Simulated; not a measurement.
Reactions of CH7FOSi2 (`FCO[SiH2][SiH3]`).

Computed with an electronic-structure code on PBE0-D4/def2-TZVP structures; ΔE is electronic, products minus reactants. CCSD(T)/CBS adds triple-zeta CCSD(T) − MP2 to the extrapolated MP2 energy (def2 sets, frozen cores). This one scheme is used for every species, atoms too. Functionals use def2-TZVPP. Open shells (•) are unrestricted, without spin–orbit coupling. Spin–orbit coupling would lower the free atoms: a little for C, F, O, Si. Bonds to Ge, Sc are less sure, by a few kJ/mol each and by 10 to 20 or more in all where they break to atoms, as the def2 sets lack core-valence functions. Scalar relativity is left out up to krypton. One conformer a species, not always the lowest.

| reaction | PBE-D4 (kJ/mol) | PBE0-D4 (kJ/mol) | CCSD(T)/CBS(def2) (kJ/mol) |
| --- | --- | --- | --- |
| `FCO[SiH2][SiH3]` → `CO[SiH](F)[SiH3]` | -183 | -188 | -202 |
| `FCO[SiH2][SiH3]` + `[NH2][GeH3]` → `[SiH3][NH][GeH3]` + `FCO[SiH3]` | -37 | -45 | -61 |
| `FCO[SiH2][SiH3]` + `BNC` → `BN(C)[SiH3]` + `FCO[SiH3]` | -17 | -23 | -41 |
| `FCO[SiH2][SiH3]` + H–F → `FCO[SiH2]F` + SiH₄ | -133 | -140 | -156 |
| `FCO[SiH2][SiH3]` + CH₃OH → `CO[SiH2][SiH3]` + `OCF` | -8 | -8 | -8 |
| `FCO[SiH2][SiH3]` → `C[SiH2]O[SiH2]F` | -371 | -388 | -422 |
| `FCO[SiH2][SiH3]` + `OBS` → `OBS[SiH3]` + `FCO[SiH3]` | -45 | -48 | -56 |
| `FCO[SiH2][SiH3]` + `[NH2][Sc]([OH])[OH]` → `[NH2][Sc]([OH])[O][SiH3]` + `FCO[SiH3]` | -90 | -100 | -119 |
| `FCO[SiH2][SiH3]` → C• + F• + 7 H• + O• + 2 Si• | 4079 | 4018 | 4059 |
| `FCO[SiH2][SiH3]` → `FCO[SiH3]` + `[SiH2]` | 248 | 252 | 231 |

Largest T1 diagnostic: 0.016, for `[NH2][Sc]([OH])[OH]`.

Wall-clock times of runs on species here (2 to 12 atoms): PBE-D4/def2-TZVPP single point (19 runs), 0.2 to 4.6 s each on 2 to 4 threads, plus one NVIDIA H100 GPU for one of the runs; CCSD(T)/def2-TZVPP single point (19 runs), 0.25 s to 11 min each on 2 to 4 threads, plus one NVIDIA H100 GPU for one of the runs. They ran on various AMD EPYC and Arm Neoverse processors (where recorded). Some hosts and some GPUs were shared, and the program was a development build.
